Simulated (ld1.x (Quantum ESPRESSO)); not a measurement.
**boron: excitation energies, all-electron against ultrasoft**

```json
{"Element": "boron (B)", "Generator": "ld1.x (Quantum ESPRESSO) 7.5", "Type": "ultrasoft", "Functional": "PBE", "Relativity": "fully relativistic", "Frozen core": "[He]", "Valence charge": "3", "Reference configuration": "2s2 2p1", "Partial waves": "2s (bound): rcut 1.30, rcutus 1.65 bohr; 2s channel at 0.05 Ry: rcut 1.30, rcutus 1.65 bohr; 2p (bound): rcut 2.30, rcutus 2.85 bohr; 2p channel at 0.95 Ry: rcut 2.30, rcutus 2.85 bohr", "Local potential": "all-electron potential smoothed inside 1.75 bohr (lloc = -1)", "Core correction": "none", "Augmentation charge": "built from norm-conserving waves at rcut, not smoothed further"}
```

Open shells are filled in proportion to 2j + 1 (rel_dist='average').

Energies are relative to the spin-unpolarised reference configuration 2s2 2p1; without spin polarisation the order of configurations can differ from experiment.

Its overlap operator is not positive definite in a basis up to 400 Ry (lowest eigenvalue p1/2 -0.11, p3/2 -0.12), so the file is unfit for use: the generalised eigenproblem breaks down once the basis is large enough, and its test numbers describe a broken file.

| valence configuration | charge | ΔE all-electron (eV) | error AE − PS (meV) |
| --- | --- | --- | --- |
| 2s2 2p0 | +1 | 8.220 | +38 |
| 2s1 2p0 | +2 | 33.642 | +141 |
| 2s2 2p0.5 | +0.5 | 2.887 | -7.4 |
| 2s0 2p3 | 0 | 11.721 | -28 |
| 2s1 2p1 | +1 | 14.361 | -151 |
| 2s1 2p2 | 0 | 5.851 | -3.4 |
| 2s2 2p1.3 | -0.3 | -0.738 | -6.0 |

The ghost test of this file was not conclusive.

Run time: the calculation behind this took 1.4 s of wall time on one thread (processor not recorded).
